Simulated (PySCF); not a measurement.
From results back to the method.

Compound: C7H7N.
InChI=1S/C7H7N/c1-2-7-5-3-4-6-8-7/h2-6H,1H2

The closed-shell ground state was solved 3 times with PySCF (density fitting, gas phase), always in the pcSseg-2 basis (386 functions), with these functionals: KT3, PBE0 and wB97X-D. One conformer (not necessarily the lowest) at the PBE0-D3(BJ)/def2-TZVP geometry, without solvent, vibrations or thermal averaging.

```
row  total energy (Eh)  HOMO (eV)  LUMO (eV)  dipole (D)
  P          -325.4103      -6.86      -1.38        1.87
  Q          -331.1117      -5.90      -2.19        1.77
  R          -325.6818      -8.56       0.34        1.91
```

**Question.** Which functional belongs to which row?

**Answer.** P = PBE0, Q = KT3, R = wB97X-D. By rising HOMO–LUMO gap: KT3 (GGA) 3.71 eV; PBE0 (global hybrid, 25 % exact exchange) 5.48 eV; wB97X-D (range-separated hybrid) 8.90 eV. Total energies of different functionals aren't bounds to one another; each is stationary for its own functional.

Conformer computed: `[CH2:1]=[CH:2][c:3]1[cH:4][cH:5][cH:6][cH:7][n:8]1`: C1–C2–C3–C4 180°.

wB97X-D is run here without its empirical dispersion term; that term would change no orbital, density or response property at a fixed geometry.

Wall-clock times with 15 atoms in the input: PBE0/pcSseg-2 NMR shielding, 32 s; wB97X-D/pcSseg-2 NMR shielding, 36 s; KT3/pcSseg-2 NMR shielding, 38 s. They ran on 2 threads of AMD EPYC 9B45. The times give a sense of scale, and aren't a controlled comparison. The hosts were shared with other jobs, which can slow a run.
